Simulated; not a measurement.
C2H3NSi, SMILES `[C-]#[N+][C][SiH3]` (lower triplet) (charge 0, multiplicity 3). This triplet lies 0.57 eV below the relaxed singlet at the level B3LYP/cc-pVTZ // PBE0-D3(BJ)/def2-TZVP.

Method: PBE/cc-pVTZ // PBE0-D3(BJ)/def2-TZVP.

Input:
```yaml
crystal:
  periodic: [false, false, false]
  atoms:
    - { symbol: C, position_ang: [3.071077, -0.572734, -0.163326] }
    - { symbol: N, position_ang: [1.894342, -0.387078, 0.039191] }
    - { symbol: C, position_ang: [0.676386, -0.206399, 0.301959] }
    - { symbol: Si, position_ang: [-1.068299, 0.210738, 0.007636] }
    - { symbol: H, position_ang: [-1.738993, 0.280281, 1.325915] }
    - { symbol: H, position_ang: [-1.687888, -0.847813, -0.828587] }
    - { symbol: H, position_ang: [-1.146625, 1.523007, -0.682787] }
basis:
  gaussian: { orbitals: cc-pVTZ }
hamiltonian:
  xc: pbe
magnetization:
  spin_polarized: true
  initial_magnetization: 2
```

Output:

```
Functional definition: PBE
958 factors; their error is unknown
mean field evaluation 1: about -11474.4516 eV, gradient 3.1e1 eV
mean field evaluation 2: about -11469.0248 eV, gradient 4.6e1 eV
mean field evaluation 4: about -11478.5906 eV, gradient 4.7e0 eV
mean field evaluation 8: about -11478.7272 eV, gradient 1.9e-1 eV
mean field evaluation 16: about -11478.6953 eV, gradient 1.9e-4 eV
mean field -11478.69526082 eV, -421.8342702961 hartree, gradient 2.4e-5 eV, S^2 2.017773; 0 other end points of the search recorded, 0 dependent functions left out
reference -11478.69530300 eV, -421.8342718460 hartree; 19, 17 occupied and 147, 149 virtual orbitals, 958 factors
Total energy: -11478.69530300 eV, -421.8342718460 hartree
```
